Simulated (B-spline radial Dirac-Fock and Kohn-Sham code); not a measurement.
## Kohn-Sham estimates against Dirac-Fock for the levels of Hs

System: atomic hassium, 1s2 2s2 2p6 3s2 3p6 3d10 4s2 4p6 4d10 4f14 5s2 5p6 5d10 5f14 6s2 6p6 6d5 7s2 7p1 (not the ground configuration).

The density-functional columns are spherical, spin-unpolarised Dirac-Kohn-Sham results without Breit or QED terms: −ε is minus the orbital energy of the initial state and ΔSCF the difference of two total energies. The reference in the last column comes from multi-electron Dirac-Fock with separately optimised hole states, Breit and Lamb-shift corrections added in first order. All numbers are from a B-spline atomic structure program, in eV; a selection of levels is shown. The Kohn-Sham columns are given as differences from the reference. For the 1s level of heavy atoms much of the gap between ΔSCF and the reference is the Breit and QED part, -1318.5 eV here; for other levels the error of the functional can be larger.

```tsv
level	LDA −ε − DF	LDA ΔSCF − DF	Dirac-Fock
1s	+313.5	+1344.6	173040.5
2s	-171.7	+30.4	34774.6
2p1/2	-52.8	+222.6	33716.9
2p3/2	-157.7	+26.3	24999.4
3s	-135.3	-76.3	9305.8
3p1/2	-99.5	-33.8	8814.2
3p3/2	-109.7	-58.8	6709.7
3d3/2	-82.7	-19.9	5963.7
3d5/2	-88.2	-29.7	5591.0
4s	-83.2	-59.0	2642.7
4p1/2	-68.9	-44.1	2408.3
4p3/2	-67.6	-46.9	1813.4
4d3/2	-50.9	-29.5	1451.3
4d5/2	-50.6	-30.1	1351.4
4f5/2	-28.1	-5.7	874.3
4f7/2	-28.8	-6.8	846.1
5s	-35.5	-23.8	672.5
5p1/2	-28.7	-17.3	569.5
5p3/2	-32.1	-22.0	407.4
5d3/2	-21.6	-12.0	256.2
5d5/2	-21.6	-12.3	232.3
5f5/2	-6.5	+1.5	55.08
5f7/2	-6.7	+1.3	50.68
6s	-12.1	-5.3	119.7
6p1/2	-7.7	-1.3	82.92
6p3/2	-6.8	-1.3	51.28
6d	-2.9	+1.5	11.01
7s	-1.6	+2.0	11.48
7p	-1.9	+0.6	4.51
```

Values without a named source are computed, but for edge energies of neutral atoms, which are taken from tables.
